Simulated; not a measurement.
Species: Zr3+. Configuration: [Kr] 5d1 (not the ground configuration).

Method: scalar-relativistic Kohn-Sham, LDA (Slater exchange, VWN5 correlation), spin-polarised, spherical densities, finite nucleus; open shells are filled with parallel spins first (spin-orbit coupling, left out, can overturn this in heavy ions); Fermi nuclear charge, rms radius 4.2694 fm; computed with a radial shooting solver on a logarithmic mesh with Libxc functionals.

Energy parts (eV):
total: -97752.256
kinetic: 100481.023
electron-nucleus: -234204.684
Hartree: 38934.097
exchange-correlation: -2962.691

Orbitals (lengths in bohr, moments of r in powers of bohr):
| orbital | occ. | eigenvalue (eV) | <r^2> | <r^4> | <1/r> | <r> |
|---|---|---|---|---|---|---|
| 1s up | 1 | -17834.17 | 0.001857 | 8.906e-06 | 41.20 | 0.03711 |
| 1s down | 1 | -17834.17 | 0.001857 | 8.906e-06 | 41.20 | 0.03711 |
| 2s up | 1 | -2502.580 | 0.03124 | 0.001681 | 9.237 | 0.1628 |
| 2s down | 1 | -2502.555 | 0.03124 | 0.001681 | 9.237 | 0.1628 |
| 2p up | 3 | -2237.361 | 0.02458 | 0.001205 | 9.008 | 0.1418 |
| 2p down | 3 | -2237.341 | 0.02458 | 0.001205 | 9.008 | 0.1418 |
| 3s up | 1 | -439.1067 | 0.2419 | 0.09120 | 3.136 | 0.4593 |
| 3s down | 1 | -439.0881 | 0.2419 | 0.09119 | 3.136 | 0.4593 |
| 3p up | 3 | -352.7133 | 0.2495 | 0.1024 | 2.980 | 0.4626 |
| 3p down | 3 | -352.6929 | 0.2495 | 0.1024 | 2.980 | 0.4626 |
| 3d up | 5 | -210.4586 | 0.2476 | 0.1213 | 2.741 | 0.4524 |
| 3d down | 5 | -210.4312 | 0.2475 | 0.1212 | 2.742 | 0.4523 |
| 4s up | 1 | -88.4991 | 1.603 | 3.844 | 1.140 | 1.190 |
| 4s down | 1 | -88.3992 | 1.602 | 3.841 | 1.140 | 1.190 |
| 4p up | 3 | -65.8299 | 1.984 | 6.084 | 1.014 | 1.319 |
| 4p down | 3 | -65.7277 | 1.982 | 6.060 | 1.014 | 1.319 |
| 5d up | 1 | -14.6959 | 20.78 | 605.6 | 0.3082 | 4.305 |
| 5d down | 0 | -13.8539 | 21.43 | 651.8 | 0.3035 | 4.367 |

The highest occupied level is 5d up at -14.696 eV. Summed over all electrons, <r^2> = 40.55 bohr^2, which gives a Langevin (diamagnetic) susceptibility term of -32.1 x 10^-6 cm^3/mol. The spin density at the nucleus is -0.05167 e/bohr^3 (1s -0.00325, 2s -0.03297, 3s 0.00430, 4s -0.01975). The electron density at the nucleus is 7.575e+04 e/bohr^3 (large components only). Spin moment in Bohr magnetons: 1. The density falls to 0.001 e/bohr^3 at r = 4.75 bohr.

Run on one thread of a shared host, so times are rough (Arm Neoverse V2): 0.15 s of CPU time, 0.16 s wall, 14 iterations on 2213 mesh points.
